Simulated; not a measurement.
A geometry relaxed with r2SCAN-D4/def2-TZVP, charge 1, multiplicity 1:

```xyz
5

O      1.0144    -0.3405     0.2378
Si    -0.4863    -0.0386    -0.1064
H      1.7476     0.2768     0.3766
H     -1.3114    -1.2401    -0.2424
H     -0.9643     1.3424    -0.2657
```

### Question
Write the SMILES and the bond lengths and angles.

### Answer
`[OH+]=[SiH2]`
Bonds (Å): O1–Si2 1.569, O1–H3 0.968, Si2–H4 1.464, Si2–H5 1.470. Bond angles (°): Si2–O1–H3 129.3, O1–Si2–H4 113.7, O1–Si2–H5 121.0, H4–Si2–H5 125.3.
